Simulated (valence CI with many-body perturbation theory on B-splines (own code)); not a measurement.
E1 line list for Cn VIII

Method: configuration interaction combined with many-body perturbation theory (CI+MBPT): five valence electrons over a frozen Dirac-Fock core [Rn] 5f14, a basis of 7 s, 7 p, 8 d, 6 f, 4 g, 1 h functions for each j, with the one-electron correlation potential Σ1, the two-electron term Σ2, the three-electron term Σ3, Breit, model QED; selected CI, second order for the rest, scaled by the run's own slope (own B-spline code, finite nucleus).

No measured spectrum was set against this ion. As an estimate, terms of the open shell hold to 2 to 4 % of their energy, and close levels can change places; different configurations can be misplaced against each other by 1,000 to 8,000 cm⁻¹. Among the levels kept, up to 1600 cm⁻¹ of a level comes from second order outside the variational space, and about a tenth of that is noise between levels of different J, which matters for small intervals. The list stops below the first excitations out of the core. The start configuration was taken from a lighter ion of the sequence.

Lines 301 to 350 of 600 in falling wavelength, among levels below 297310 cm⁻¹, chosen from the strongest by gf and those to the six lowest levels. Wavelengths and rates use the calculated energies, so an error of 2000 cm⁻¹ moves a line at 515.4 Å by 1 % and its rate by three times that or more. Electric multipoles are in the length gauge, E1 and E2 with the static RPA response of the core. Weak lines are less certain than strong ones. Lines between different terms over intervals too small for the method are left out, as are lines whose strength nearly cancels. Where a level lies close to another of its J and parity, the split of strength between their lines is uncertain. The highest levels of a list are the least certain.

Levels are named by their leading jj configuration (3d3/2^4 stands for four electrons in 3d with j = 3/2), which in mixed levels can hold well under half, so a name can repeat and another be missing. Letters in brackets count levels of one name in rising energy.

| λ vac (Å) | Upper | Lower | A (s⁻¹) | S (a.u.) with core polarisation | S without |
| --- | --- | --- | --- | --- | --- |
| 515.4 | (6d3/2^3 6d5/2 7p3/2) J=9/2 [a] | (6d3/2^3 6d5/2 7s) J=7/2 [a] | 1.09e+09 | 7.34e-01 | 9.22e-01 |
| 515.1 | (6d3/2^2 6d5/2^2 7p1/2) J=9/2 [d] | (6d3/2^2 6d5/2^3) J=11/2 | 2.47e+08 | 1.67e-01 | 2.30e-01 |
| 514.8 | (6d3/2^3 6d5/2 7p3/2) J=7/2 [b] | (6d3/2^3 6d5/2 7s) J=7/2 [a] | 1.67e+09 | 9.01e-01 | 1.13e+00 |
| 514.3 | (6d3/2 6d5/2^3 7p1/2) J=5/2 [b] | (6d3/2^3 6d5/2 7s) J=3/2 [a] | 3.11e+08 | 1.25e-01 | 1.61e-01 |
| 514.0 | (6d3/2^2 6d5/2 7s 7p1/2) J=7/2 | (6d3/2 6d5/2^4) J=5/2 [a] | 8.79e+08 | 4.71e-01 | 6.13e-01 |
| 514.0 | (6d3/2^2 6d5/2^2 7p1/2) J=7/2 [a] | (6d3/2^3 6d5/2^2) J=7/2 [a] | 1.92e+08 | 1.03e-01 | 1.40e-01 |
| 513.4 | (6d3/2^3 6d5/2 7p3/2) J=9/2 [b] | (6d3/2^3 6d5/2 7s) J=7/2 [a] | 4.19e+09 | 2.80e+00 | 3.49e+00 |
| 513.3 | (6d3/2 6d5/2^3 7p1/2) J=5/2 [b] | (6d3/2^2 6d5/2^3) J=7/2 [c] | 5.37e+08 | 2.15e-01 | 2.99e-01 |
| 513.2 | (6d3/2 6d5/2^3 7p1/2) J=3/2 [a] | (6d3/2^2 6d5/2^3) J=5/2 [c] | 6.44e+08 | 1.72e-01 | 2.36e-01 |
| 512.8 | (6d3/2^3 6d5/2 7p3/2) J=7/2 [a] | (6d3/2^3 6d5/2 7s) J=5/2 [a] | 2.59e+09 | 1.38e+00 | 1.71e+00 |
| 512.4 | (6d3/2^2 6d5/2^2 7p1/2) J=7/2 [b] | (6d3/2^3 6d5/2^2) J=9/2 | 7.72e+08 | 4.10e-01 | 5.55e-01 |
| 512.0 | (6d3/2^3 6d5/2 7p3/2) J=3/2 [a] | (6d3/2^3 6d5/2 7s) J=3/2 [a] | 3.46e+09 | 9.16e-01 | 1.16e+00 |
| 511.6 | (6d3/2^2 6d5/2^2 7p1/2) J=11/2 [a] | (6d3/2^3 6d5/2^2) J=9/2 | 1.04e+09 | 8.24e-01 | 1.12e+00 |
| 511.2 | (6d3/2 6d5/2^3 7p1/2) J=7/2 [b] | (6d3/2^2 6d5/2^3) J=9/2 [b] | 1.34e+09 | 7.07e-01 | 9.59e-01 |
| 510.8 | (6d3/2^2 6d5/2^2 7p1/2) J=5/2 [e] | (6d3/2^3 6d5/2^2) J=3/2 [b] | 3.89e+08 | 1.53e-01 | 2.09e-01 |
| 509.9 | (6d3/2^2 6d5/2^2 7p1/2) J=9/2 [a] | (6d3/2^3 6d5/2^2) J=7/2 [a] | 7.37e+08 | 4.82e-01 | 6.58e-01 |
| 508.8 | (6d3/2 6d5/2^3 7p1/2) J=7/2 [b] | (6d3/2^2 6d5/2^3) J=7/2 [b] | 2.91e+08 | 1.51e-01 | 2.08e-01 |
| 508.0 | (6d3/2^3 6d5/2 7p3/2) J=5/2 [b] | (6d3/2^3 6d5/2 7s) J=5/2 [a] | 3.14e+09 | 1.22e+00 | 1.55e+00 |
| 507.6 | (6d3/2^3 6d5/2 7p3/2) J=3/2 [b] | (6d3/2^3 6d5/2 7s) J=5/2 [a] | 1.40e+09 | 3.62e-01 | 4.59e-01 |
| 506.0 | (6d3/2 6d5/2^3 7p1/2) J=7/2 [a] | (6d3/2^2 6d5/2^3) J=5/2 [b] | 3.27e+08 | 1.67e-01 | 2.32e-01 |
| 505.8 | (6d3/2 6d5/2^3 7p1/2) J=5/2 [b] | (6d3/2^2 6d5/2^3) J=3/2 [b] | 3.80e+08 | 1.45e-01 | 1.96e-01 |
| 505.5 | (6d3/2^2 6d5/2^2 7p1/2) J=9/2 [c] | (6d3/2^3 6d5/2^2) J=7/2 [b] | 1.96e+08 | 1.25e-01 | 1.73e-01 |
| 505.1 | (6d3/2^2 6d5/2 7s 7p1/2) J=3/2 | (6d3/2^3 6d5/2 7s) J=5/2 [a] | 4.92e+08 | 1.25e-01 | 1.63e-01 |
| 504.6 | (6d3/2^2 6d5/2 7s 7p1/2) J=7/2 | (6d3/2^3 6d5/2 7s) J=5/2 [a] | 2.65e+09 | 1.35e+00 | 1.75e+00 |
| 504.6 | (6d3/2^2 6d5/2^2 7p1/2) J=11/2 [a] | (6d3/2^3 6d5/2^2) J=11/2 | 2.25e+08 | 1.71e-01 | 2.35e-01 |
| 502.9 | (6d3/2^3 6d5/2 7p3/2) J=11/2 | (6d3/2^2 6d5/2^3) J=9/2 [c] | 1.22e+09 | 9.16e-01 | 1.15e+00 |
| 502.5 | (6d3/2^3 6d5/2 7p3/2) J=1/2 | (6d3/2^3 6d5/2 7s) J=3/2 [a] | 1.95e+09 | 2.44e-01 | 3.10e-01 |
| 501.8 | (6d3/2 6d5/2^3 7p1/2) J=3/2 [b] | (6d3/2^3 6d5/2 7s) J=3/2 [a] | 5.10e+08 | 1.27e-01 | 1.63e-01 |
| 500.1 | (6d3/2^2 6d5/2^2 7p1/2) J=9/2 [b] | (6d3/2^3 6d5/2^2) J=9/2 | 1.26e+07 | 7.77e-03 | 8.77e-03 |
| 499.5 | (6d3/2 6d5/2^3 7p1/2) J=9/2 [b] | (6d3/2^2 6d5/2^3) J=9/2 [b] | 1.16e+09 | 7.15e-01 | 9.54e-01 |
| 498.3 | (6d3/2^2 6d5/2^2 7p1/2) J=1/2 [b] | (6d3/2^3 6d5/2^2) J=1/2 | 1.93e+09 | 2.36e-01 | 3.18e-01 |
| 498.3 | (6d3/2^2 6d5/2^2 7p1/2) J=3/2 [b] | (6d3/2^3 6d5/2^2) J=3/2 [a] | 9.33e+08 | 2.28e-01 | 3.11e-01 |
| 498.0 | (6d3/2^2 6d5/2^2 7p1/2) J=3/2 [d] | (6d3/2^3 6d5/2^2) J=3/2 [b] | 4.60e+08 | 1.12e-01 | 1.52e-01 |
| 497.7 | (6d3/2 6d5/2^3 7p1/2) J=3/2 [b] | (6d3/2^2 6d5/2^3) J=1/2 [b] | 7.82e+08 | 1.90e-01 | 2.55e-01 |
| 497.0 | (6d3/2^2 6d5/2^2 7p1/2) J=7/2 [b] | (6d3/2^3 6d5/2^2) J=7/2 [a] | 6.81e+07 | 3.30e-02 | 4.57e-02 |
| 496.7 | (6d3/2 6d5/2^3 7p1/2) J=7/2 [d] | (6d3/2^2 6d5/2^3) J=9/2 [c] | 2.56e+08 | 1.24e-01 | 1.71e-01 |
| 495.6 | (6d3/2 6d5/2^3 7p1/2) J=7/2 [a] | (6d3/2^2 6d5/2^3) J=9/2 [a] | 1.65e+09 | 7.92e-01 | 1.10e+00 |
| 495.3 | (6d3/2^2 6d5/2^2 7p1/2) J=7/2 [d] | (6d3/2^3 6d5/2^2) J=7/2 [b] | 1.87e+09 | 8.95e-01 | 1.19e+00 |
| 494.9 | (6d3/2^2 6d5/2^2 7p1/2) J=5/2 [b] | (6d3/2^3 6d5/2^2) J=3/2 [a] | 2.82e+07 | 1.01e-02 | 1.35e-02 |
| 494.2 | (6d3/2^2 6d5/2^2 7p1/2) J=13/2 | (6d3/2^3 6d5/2^2) J=11/2 | 1.18e+09 | 9.85e-01 | 1.32e+00 |
| 493.7 | (6d3/2 6d5/2^3 7p1/2) J=5/2 [b] | (6d3/2^2 6d5/2^3) J=7/2 [b] | 8.82e+08 | 3.14e-01 | 4.28e-01 |
| 493.6 | (6d3/2^2 6d5/2^2 7p1/2) J=5/2 [b] | (6d3/2^3 6d5/2^2) J=7/2 [a] | 5.64e+08 | 2.01e-01 | 2.73e-01 |
| 493.5 | (6d3/2^2 6d5/2^2 7p1/2) J=7/2 [c] | (6d3/2^3 6d5/2^2) J=5/2 [b] | 7.23e+08 | 3.43e-01 | 4.61e-01 |
| 493.4 | (6d3/2^2 6d5/2^2 7p1/2) J=9/2 [b] | (6d3/2^3 6d5/2^2) J=11/2 | 1.49e+09 | 8.83e-01 | 1.20e+00 |
| 493.0 | (6d3/2 6d5/2^3 7p1/2) J=5/2 [c] | (6d3/2^2 6d5/2^3) J=3/2 [b] | 5.54e+08 | 1.97e-01 | 2.63e-01 |
| 492.9 | (6d3/2^3 6d5/2 7p1/2) J=7/2 [a] | (6d3/2^4 6d5/2) J=5/2 | 4.97e+08 | 2.35e-01 | 3.17e-01 |
| 492.4 | (6d3/2 6d5/2^3 7p1/2) J=11/2 [a] | (6d3/2^2 6d5/2^3) J=13/2 | 4.94e+08 | 3.49e-01 | 4.87e-01 |
| 492.3 | (6d3/2^2 6d5/2^2 7p1/2) J=5/2 [d] | (6d3/2^3 6d5/2^2) J=7/2 [b] | 1.33e+09 | 4.70e-01 | 6.42e-01 |
| 492.0 | (6d3/2^2 6d5/2^2 7p1/2) J=3/2 [a] | (6d3/2^3 6d5/2^2) J=5/2 [a] | 1.24e+09 | 2.92e-01 | 3.98e-01 |
| 491.9 | (6d3/2 6d5/2^3 7p1/2) J=3/2 [a] | (6d3/2^2 6d5/2^3) J=5/2 [b] | 1.09e+09 | 2.57e-01 | 3.55e-01 |

Cost: the run behind this needed 16 min of wall time on one thread of Intel Xeon at 2.3 GHz. The host was shared, so the time is rough.
